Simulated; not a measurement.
Input (B3LYP-D3(BJ)/def2-TZVP) for SF₂ in an excited triplet state, relaxed from one bent start, so not necessarily the lowest triplet (the ground state is a closed-shell singlet):

Input:
```yaml
crystal:
  periodic: [false, false, false]
  atoms:
    - {symbol: F, position_ang: [-1.19547300, -0.50207152, 0.01346548]}
    - {symbol: S, position_ang: [0.10956544, 0.88273618, -0.04433700]}
    - {symbol: F, position_ang: [1.09371257, -0.40734447, 0.00658256]}
basis:
  gaussian:
    orbitals: def2-TZVP
hamiltonian:
  xc: b3lyp
  dispersion: d3bj
magnetization: {spin_polarized: true, initial_magnetization: 2}
relax: {f_tol: 0.002, max_steps: 150}
```

End of the output:

```
relax step   4: F+E_penalty+E_count = -16269.05280794 eV  Δ(F+E_penalty+E_count) = -1.577e-2 eV  max|allowed force component| = 3.035e-1 eV/Å  Δτ_max = 0.0421 Å  (34 SCF iters, accepted)
these checks for a lower state are left out or cut short: starts, cluster_reference, orbital_swaps, neighbouring_geometries, increment
integrals: 0.02 GiB planned
583 factors; their error is unknown
mean field: 0.32 GiB planned
mean field -16269.01723390 eV, -597.8753558099 hartree, gradient 8.3e-6 eV, S^2 2.005714; 0 other end points of the search recorded, 0 dependent functions left out
the calculation of the forces begins
reference -16269.01738637 eV, -597.8753614130 hartree; 18, 16 occupied and 81, 83 virtual orbitals, 583 factors
relax step   5: F+E_penalty+E_count = -16269.06685542 eV  Δ(F+E_penalty+E_count) = -1.405e-2 eV  max|allowed force component| = 5.836e-2 eV/Å  Δτ_max = 0.0634 Å  (41 SCF iters, accepted)
these checks for a lower state are left out or cut short: starts, cluster_reference, orbital_swaps, neighbouring_geometries, increment
integrals: 0.02 GiB planned
583 factors; their error is unknown
mean field: 0.32 GiB planned
mean field -16269.01728272 eV, -597.8753576039 hartree, gradient 1.9e-5 eV, S^2 2.005687; 0 other end points of the search recorded, 0 dependent functions left out
the calculation of the forces begins
reference -16269.01743528 eV, -597.8753632105 hartree; 18, 16 occupied and 81, 83 virtual orbitals, 583 factors
relax step   6: F+E_penalty+E_count = -16269.06692309 eV  Δ(F+E_penalty+E_count) = -6.768e-5 eV  max|allowed force component| = 4.352e-2 eV/Å  Δτ_max = 0.0062 Å  (35 SCF iters, accepted)
these checks for a lower state are left out or cut short: starts, cluster_reference, orbital_swaps, neighbouring_geometries, increment
integrals: 0.02 GiB planned
583 factors; their error is unknown
mean field: 0.32 GiB planned
mean field evaluation 64: about -16269.0174 eV, gradient 2.4e-4 eV
mean field -16269.01740737 eV, -597.8753621848 hartree, gradient 1.6e-5 eV, S^2 2.005694; 0 other end points of the search recorded, 0 dependent functions left out
the calculation of the forces begins
reference -16269.01755988 eV, -597.8753677894 hartree; 18, 16 occupied and 81, 83 virtual orbitals, 583 factors
relax step   7: F+E_penalty+E_count = -16269.06703991 eV  Δ(F+E_penalty+E_count) = -1.168e-4 eV  max|allowed force component| = 2.233e-3 eV/Å  Δτ_max = 0.0028 Å  (30 SCF iters, accepted)
these checks for a lower state are left out or cut short: starts, cluster_reference, orbital_swaps, neighbouring_geometries, increment
integrals: 0.02 GiB planned
583 factors; their error is unknown
mean field: 0.32 GiB planned
mean field -16269.01741026 eV, -597.8753622910 hartree, gradient 1.2e-5 eV, S^2 2.005693; 0 other end points of the search recorded, 0 dependent functions left out
the calculation of the forces begins
reference -16269.01756276 eV, -597.8753678954 hartree; 18, 16 occupied and 81, 83 virtual orbitals, 583 factors
relax step   8: F+E_penalty+E_count = -16269.06704272 eV  Δ(F+E_penalty+E_count) = -2.807e-6 eV  max|allowed force component| = 2.058e-4 eV/Å  Δτ_max = 0.0011 Å  (29 SCF iters, accepted)
integrals: 0.02 GiB planned
583 factors; their error is unknown
mean field: 0.32 GiB planned
mean field -16269.01741026 eV, -597.8753622910 hartree, gradient 1.2e-5 eV, S^2 2.005693; 1 other end points of the search recorded, 0 dependent functions left out
the calculation of the forces begins
reference -16269.01756276 eV, -597.8753678954 hartree; 18, 16 occupied and 81, 83 virtual orbitals, 583 factors
Total energy: -16269.06719522 eV, -597.8771918546 hartree
Atom 0 at    -1.112823    -0.420956     0.010071 Å, force     0.000103     0.000102    -0.000004 eV/Å
Atom 1 at     0.007273     0.827578    -0.041968 Å, force    -0.000206     0.000028    -0.000001 eV/Å
Atom 2 at     1.113355    -0.433302     0.007607 Å, force     0.000103    -0.000130     0.000005 eV/Å
Dipole moment:     0.002311     0.393730    -0.015944 e Å
```
